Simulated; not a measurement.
Consider the substitution at a C–B bond: `CB(N)F` + `O[SiH](F)[SiH3]` → `CO[SiH](F)[SiH3]` + `NBF`.

Program: an electronic-structure code. Geometries: PBE0-D4/def2-TZVP. ΔE: electronic, gas phase. CCSD(T)/CBS is the MP2 limit (def2-TZVPP, def2-QZVPP) plus CCSD(T) − MP2 in def2-TZVPP, frozen cores. This one scheme is used for every species. DFT in def2-TZVPP. HSE06 is defined as in plane-wave codes. Each species was taken in one conformer, which may not be the lowest.

| level | ΔE (kJ/mol) |
| --- | --- |
| HSE06-D4 | 102.3 |
| ωB97M-V | 101.5 |
| PBE | 100.4 |
| MP2/def2-TZVPP | 104.5 |

(1) What does CCSD(T)/CBS give? (Estimate.)

(2) What do rigid-rotor, harmonic-oscillator terms from PBE0-D4/def2-TZVP frequencies (298.15 K, 1 bar) make of the CCSD(T)/CBS value? (Estimate.)

Largest T1 diagnostic among the species: 0.013.

Results:

(1) The calculation gave: +102.4 kJ/mol. The listed levels differ from it by -0.1, -0.9, -2.0, 2.1 kJ/mol.

(2) The program gave: ΔZPE = +0.6 kJ/mol, ΔH = +103.2 kJ/mol, ΔS = 3 J/(mol·K), ΔG = +102.5 kJ/mol.

From BLYP to BHLYP (50 % exact exchange), in def2-TZVPP and without D4, ΔE moves by +4.3 kJ/mol. At CCSD(T), def2-SVP lies −14.1 kJ/mol from the extrapolated value and def2-TZVPP −2.6 kJ/mol.

CCSD(T)/CBS has its own doubt, a few kJ/mol and more with outer-core shells, so smaller differences from it don't rank the levels.

Wall-clock times of runs on species here (6 to 12 atoms): PBE0-D4/def2-TZVPP single point (4 runs), 0.45 to 4.4 s each on 2 to 4 threads; CCSD(T)/def2-QZVPP single point, 2.8 min on 2 threads. They ran on AMD EPYC 7R13 or Arm Neoverse V1 (where recorded). Some hosts were shared, so the times are rough. The program was a development build.
